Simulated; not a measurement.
A CCSD(T) single point on C$_{8}$H$_{18}$O$_{3}$S, SMILES `CCCCOS(=O)OCCCC`.

```yaml
crystal:
  periodic: [false, false, false]
  atoms:
    - {symbol: C, position_ang: [-2.967768, 1.111084, -1.139428]}
    - {symbol: C, position_ang: [-2.489690, 1.888306, 0.075737]}
    - {symbol: C, position_ang: [-2.401979, 1.055452, 1.348208]}
    - {symbol: C, position_ang: [-1.479347, -0.142253, 1.252709]}
    - {symbol: O, position_ang: [-0.165014, 0.207079, 0.802308]}
    - {symbol: S, position_ang: [0.809692, 0.940398, 1.900751]}
    - {symbol: O, position_ang: [0.787612, 0.090744, 3.073814]}
    - {symbol: O, position_ang: [2.142902, 0.691842, 1.069300]}
    - {symbol: C, position_ang: [2.616301, -0.661941, 0.873336]}
    - {symbol: C, position_ang: [3.149726, -0.782187, -0.533645]}
    - {symbol: C, position_ang: [2.094455, -0.651956, -1.624378]}
    - {symbol: C, position_ang: [1.104562, -1.804170, -1.660972]}
    - {symbol: H, position_ang: [-3.094781, 1.770655, -2.000479]}
    - {symbol: H, position_ang: [-2.254978, 0.335099, -1.428876]}
    - {symbol: H, position_ang: [-3.930351, 0.626760, -0.948718]}
    - {symbol: H, position_ang: [-1.509437, 2.326235, -0.134904]}
    - {symbol: H, position_ang: [-3.165242, 2.728898, 0.261623]}
    - {symbol: H, position_ang: [-3.395180, 0.676215, 1.616889]}
    - {symbol: H, position_ang: [-2.083613, 1.691089, 2.181872]}
    - {symbol: H, position_ang: [-1.403953, -0.659227, 2.212724]}
    - {symbol: H, position_ang: [-1.835917, -0.858895, 0.510673]}
    - {symbol: H, position_ang: [1.801740, -1.361372, 1.065698]}
    - {symbol: H, position_ang: [3.399717, -0.836934, 1.612801]}
    - {symbol: H, position_ang: [3.926694, -0.024019, -0.672589]}
    - {symbol: H, position_ang: [3.647152, -1.756619, -0.611504]}
    - {symbol: H, position_ang: [1.557179, 0.291375, -1.490408]}
    - {symbol: H, position_ang: [2.604322, -0.581648, -2.590195]}
    - {symbol: H, position_ang: [0.529418, -1.868682, -0.735131]}
    - {symbol: H, position_ang: [1.615235, -2.760520, -1.808748]}
    - {symbol: H, position_ang: [0.390503, -1.680812, -2.478508]}
basis:
  gaussian: {orbitals: def2-TZVPP}
correlation: {method: ccsd_t}
```

```sh
$ dft run in.yaml --threads 11 --pin off --events-out ev --progress --plain --max-ram 174080MiB --backend cuda --devices 0, --max-vram 75GiB
```

The program prints (abridged):

```
Functional definition: HF
3753 factors; integrals over basis functions are off by at most 1.2e-3 eV
mean field evaluation 1: about -25450.8279 eV, gradient 6.9e1 eV
mean field evaluation 2: about -25451.6181 eV, gradient 6.9e1 eV
mean field evaluation 4: about -25462.4320 eV, gradient 8.9e0 eV
mean field evaluation 8: about -25462.6518 eV, gradient 8.4e-1 eV
mean field evaluation 16: about -25462.6535 eV, gradient 2.5e-6 eV
mean field -25462.65354072 eV, -935.7352584148 hartree, gradient 2.5e-6 eV, S^2 0.000000; 0 other end points of the search recorded, 0 dependent functions left out
16 core orbitals not correlated: weight in the atoms' cores, before any rotation towards them, 1.000 or more for the frozen orbitals, at most 0.000 for the correlated occupied ones
reference -25462.65354072 eV, -935.7352584148 hartree; 37, 37 occupied and 582, 582 virtual orbitals, 3753 factors
second order -62.43660029 eV of doubles, -0.00000000 eV of singles
cycle   1  -62.94526434 eV  change   -5.1e-1 eV  update   1.8e-1
cycle   2  -64.48104551 eV  change    -1.5e0 eV  update   5.5e-2
cycle   3  -64.86230929 eV  change   -3.8e-1 eV  update   3.0e-2
cycle   4  -64.84191095 eV  change    2.0e-2 eV  update   7.8e-3
cycle   5  -64.83728587 eV  change    4.6e-3 eV  update   4.3e-3
cycle   6  -64.83996463 eV  change   -2.7e-3 eV  update   1.5e-3
cycle   7  -64.83922038 eV  change    7.4e-4 eV  update   5.9e-4
cycle   8  -64.83894683 eV  change    2.7e-4 eV  update   1.6e-4
cycle   9  -64.83902635 eV  change   -8.0e-5 eV  update   6.4e-5
perturbative correction -2.73197893 eV, -0.1003983738 hartree
Total energy: -25530.22454599 eV, -938.2184470574 hartree
```

Run time 120 s (11 threads of an AMD EPYC 7R13 on a shared host and a whole NVIDIA H100 80 GB); peak host memory 3.8 GiB.

The correlation energy is -67.571 eV, 4.0 % of it from (T); the T1 diagnostic reads 0.0132.
